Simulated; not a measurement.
Species: Pa12+. Configuration: [Xe] 4f14 5d10 6s1.

Calculated with a radial shooting solver on a logarithmic mesh with Libxc functionals: Dirac Kohn-Sham, LDA (Slater exchange, Perdew-Wang correlation), spin-unpolarised, spherical densities, finite nucleus; Fermi nuclear charge, rms radius 5.6995 fm.

Energy parts (hartree):
| part | energy |
|---|---|
| total | -27236.9386 |
| kinetic | 33113.9784 |
| electron-nucleus | -69557.6494 |
| Hartree | 9655.3598 |
| exchange-correlation | -448.6275 |

Orbitals (lengths in bohr, moments of r in powers of bohr; <r^-3> diverges for s and p1/2):
| orbital | occ. | eigenvalue (hartree) | <r^-3> | <r^4> | <r> | <r^2> |
|---|---|---|---|---|---|---|
| 1s1/2 | 2 | -4142.710 | - | 2.085e-07 | 0.01389 | 0.0002706 |
| 2s1/2 | 2 | -776.0335 | - | 0.00002843 | 0.05754 | 0.003992 |
| 2p1/2 | 2 | -749.2290 | - | 0.00001627 | 0.04662 | 0.002753 |
| 2p3/2 | 4 | -616.1439 | 33940 | 0.00003018 | 0.05671 | 0.003919 |
| 3s1/2 | 2 | -200.0939 | - | 0.001012 | 0.1497 | 0.02582 |
| 3p1/2 | 2 | -187.7112 | - | 0.0008582 | 0.1407 | 0.02319 |
| 3p3/2 | 4 | -157.1416 | 8374 | 0.001347 | 0.1588 | 0.02933 |
| 3d3/2 | 4 | -137.0915 | 1489 | 0.0008547 | 0.1370 | 0.02203 |
| 3d5/2 | 6 | -130.8459 | 1153 | 0.0009731 | 0.1424 | 0.02367 |
| 4s1/2 | 2 | -55.46416 | - | 0.02067 | 0.3259 | 0.1200 |
| 4p1/2 | 2 | -49.87252 | - | 0.02106 | 0.3242 | 0.1198 |
| 4p3/2 | 4 | -41.92789 | 2197 | 0.03182 | 0.3605 | 0.1477 |
| 4d3/2 | 4 | -32.89837 | 365.9 | 0.03359 | 0.3576 | 0.1474 |
| 4d5/2 | 6 | -31.43045 | 275.8 | 0.03767 | 0.3686 | 0.1564 |
| 4f5/2 | 6 | -19.56582 | 67.57 | 0.04083 | 0.3587 | 0.1509 |
| 4f7/2 | 8 | -19.18641 | 63.34 | 0.04316 | 0.3642 | 0.1554 |
| 5s1/2 | 2 | -17.21111 | - | 0.3687 | 0.6781 | 0.5138 |
| 5p1/2 | 2 | -15.03356 | - | 0.4393 | 0.7045 | 0.5567 |
| 5p3/2 | 4 | -13.12541 | 529.0 | 0.6530 | 0.7793 | 0.6802 |
| 5d3/2 | 4 | -9.87272 | 74.79 | 1.020 | 0.8608 | 0.8365 |
| 5d5/2 | 6 | -9.57643 | 56.11 | 1.133 | 0.8845 | 0.8825 |
| 6s1/2 | 1 | -7.34837 | - | 5.203 | 1.332 | 1.966 |
| 6p1/2 | 0 | -6.55998 | - | 6.647 | 1.414 | 2.216 |
| 6p3/2 | 0 | -6.02861 | 152.4 | 9.041 | 1.529 | 2.591 |
| 5f5/2 | 0 | -5.99515 | 9.051 | 3.028 | 1.110 | 1.406 |
| 5f7/2 | 0 | -5.94569 | 8.508 | 3.147 | 1.122 | 1.435 |
| 6d3/2 | 0 | -4.85101 | 22.02 | 15.19 | 1.732 | 3.342 |
| 6d5/2 | 0 | -4.76282 | 16.90 | 16.34 | 1.764 | 3.468 |
| 7s1/2 | 0 | -4.11517 | - | 41.80 | 2.255 | 5.632 |

The highest occupied level is 6s1/2 at -199.96 eV. For comparison, the ionisation energy in NIST's Atomic Spectra Database is 203 eV (theoretical). In exact Kohn-Sham theory the highest level is minus the ionisation energy, but local and semilocal functionals leave it too shallow, through self-interaction and a potential that decays too fast; potentials with the right tail come closer.

Beside tabulated values, note that spin-unpolarised runs miss the spin-polarisation part of the exchange energy of open shells.

Time and hardware: the run behind this took 0.19 s of wall time on one thread (processor not recorded).
